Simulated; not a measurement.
A made-up structure of C₂FSi, doublet:

```
4
angstrom
F 0.0741 0.1415 1.3307
C -0.0018 -0.0137 0.2738
C -0.3713 -0.9072 -0.5417
Si 0.2990 0.7794 -1.0628
```

It is relaxed with PBE-D4/def2-SVP and then PBE0-D4/def2-TZVP. Atoms count as bonded within 1.22 times the sum of their covalent radii (H–H: 0.88 Å). The end point is not checked to be a true minimum.

(1) Does its bonding change? (Judge from chemistry; the calculation decides.)

## Answers

(1) Computed: No: no bond forms or breaks.

Where it ends: The first stage lowers the energy by 4.20 eV in 7 steps. It ends as C₂FSi ([F][C]1[C][Si]1):
F1  (0.061, 0.099, 1.634)
C2  (-0.003, -0.019, 0.338)
C3  (-0.341, -0.829, -0.637)
Si4  (0.284, 0.750, -1.335)
(Å)

Labels in which every atom is bracketed show which atoms are joined, not bond orders.

For scale, one of the runs: PBE0-D4/def2-TZVP relaxation, 130 basis functions, launched by `dft run in.yaml --threads 2 --pin off --events-out ev --progress --plain --max-ram 4352MiB`. Hardware: 2 CPU threads of an Arm Neoverse V2, shared host. Wall time about 19 s.
